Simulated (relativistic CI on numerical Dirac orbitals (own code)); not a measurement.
## Energy levels of Np⁴¹⁺

Computed by Dirac-Coulomb-Breit CI, orbitals from a KLI potential per configuration, model QED (radiative potential, 1s self-energy scaled to tabulated hydrogen-like ionisation energies), unscaled Slater integrals (own radial code, finite nucleus).

CI space (outside the closed core [Ar] 3d10): 4s²4p⁶4d¹⁰4f⁶, 4s²4p⁶4d⁹4f⁷, 4s²4p⁶4d¹⁰4f⁵5s, 4s²4p⁵4d¹⁰4f⁷, 4s²4p⁶4d¹⁰4f⁵5p, 4s²4p⁶4d¹⁰4f⁴5s², 4s²4p⁶4d¹⁰4f⁴5s5p, 4p⁶4d¹⁰4f⁸, 4s²4p⁶4d¹⁰4f⁵6p. Levels of other configurations are missing.

The lowest level is 4s²4p⁶4d¹⁰4f⁶ ⁵D0, with 42 % of that term; Hund's rules for 4s²4p⁶4d¹⁰4f⁶ give ⁷F with J = 0, of which the calculation keeps J, while another term leads.

```
No.  Configuration  Term   J   E (eV)   %  Next component (%)  Landé g
  1  4s²4p⁶4d¹⁰4f⁶    ⁵D   0   0.0000  42               39 ³P         
  2  4s²4p⁶4d¹⁰4f⁶    ⁵D   1  10.0260  51               33 ⁷F    1.494
  3  4s²4p⁶4d¹⁰4f⁶    ⁷F   2  15.8339  43               29 ⁵D    1.356
  4  4s²4p⁶4d¹⁰4f⁶    ³H   6  17.8978  20               17 ³K    1.073
  5  4s²4p⁶4d¹⁰4f⁶    ⁷F   3  18.9199  37               13 ⁵D    1.274
  6  4s²4p⁶4d¹⁰4f⁶    ⁷F   4  20.9669  30               17 ⁵G    1.239
  7  4s²4p⁶4d¹⁰4f⁶    ⁵G   5  21.6619  21               21 ⁷F    1.200
  8  4s²4p⁶4d¹⁰4f⁶    ⁷F   0  23.0629  60               24 ³P         
  9  4s²4p⁶4d¹⁰4f⁶    ³F   2  26.2697  24               16 ⁷F    1.072
 10  4s²4p⁶4d¹⁰4f⁶    ⁵G   6  27.0605  25               23 ⁷F    1.106
 11  4s²4p⁶4d¹⁰4f⁶    ⁷F   3  28.1594  30               25 ³G    1.070
 12  4s²4p⁶4d¹⁰4f⁶    ⁷F   1  28.7521  37               22 ³P    1.245
 13  4s²4p⁶4d¹⁰4f⁶    ⁷F   4  30.0062  32               24 ³H    1.077
 14  4s²4p⁶4d¹⁰4f⁶    ⁵L   7  30.4096  34               27 ³K    1.028
 15  4s²4p⁶4d¹⁰4f⁶    ⁷F   5  30.6081  31               23 ³I    1.070
 16  4s²4p⁶4d¹⁰4f⁶    ⁵D   2  32.2462  34               21 ⁵F    1.141
 17  4s²4p⁶4d¹⁰4f⁶    ³M  10  32.6943  34               20 ¹N    1.049
 18  4s²4p⁶4d¹⁰4f⁶    ³H   5  32.7693  19               17 ⁵H    1.057
 19  4s²4p⁶4d¹⁰4f⁶    ⁵L   8  33.3047  26               22 ³K    1.036
 20  4s²4p⁶4d¹⁰4f⁶    ³F   3  33.8152  21               18 ⁵G    1.056
 21  4s²4p⁶4d¹⁰4f⁶    ⁵H   4  34.0345  26               17 ⁵G    1.034
 22  4s²4p⁶4d¹⁰4f⁶    ⁵G   2  34.7518  31               18 ³P    1.104
 23  4s²4p⁶4d¹⁰4f⁶    ⁵H   6  34.9019  16               13 ⁵L    1.079
 24  4s²4p⁶4d¹⁰4f⁶    ³M   9  35.2650  28               28 ⁵L    1.056
 25  4s²4p⁶4d¹⁰4f⁶    ³G   4  35.9977  22               19 ⁵H    1.019
 26  4s²4p⁶4d¹⁰4f⁶    ⁵G   3  36.4348  20               16 ⁵H    1.073
 27  4s²4p⁶4d¹⁰4f⁶    ³H   5  36.5791  24               22 ⁵I    1.063
 28  4s²4p⁶4d¹⁰4f⁶    ³H   6  36.9552  20               20 ⁵K    1.058
 29  4s²4p⁶4d¹⁰4f⁶    ³K   7  37.3237  21               19 ⁵I    1.053
 30  4s²4p⁶4d¹⁰4f⁶    ⁵I   6  37.9750  21               17 ³I    1.057
```

Energies count from the lowest computed level.

The mean weight of the leading LS term, summed over parents, in these 30 levels is 29 %, and that of the leading jj configuration (from the same eigenvectors) 79 %, so the LS labels are nominal.

At this charge energies of transitions that change n are usually good to better than 1 %, and those within a shell (Δn = 0) to a few per cent.

LS names give the leading component of a level, which can be under half, so a name can repeat, a term be missing and a line seem to break the LS rules.

Run time: the run behind this needed 26 s (wall time) on one thread (processor not recorded).
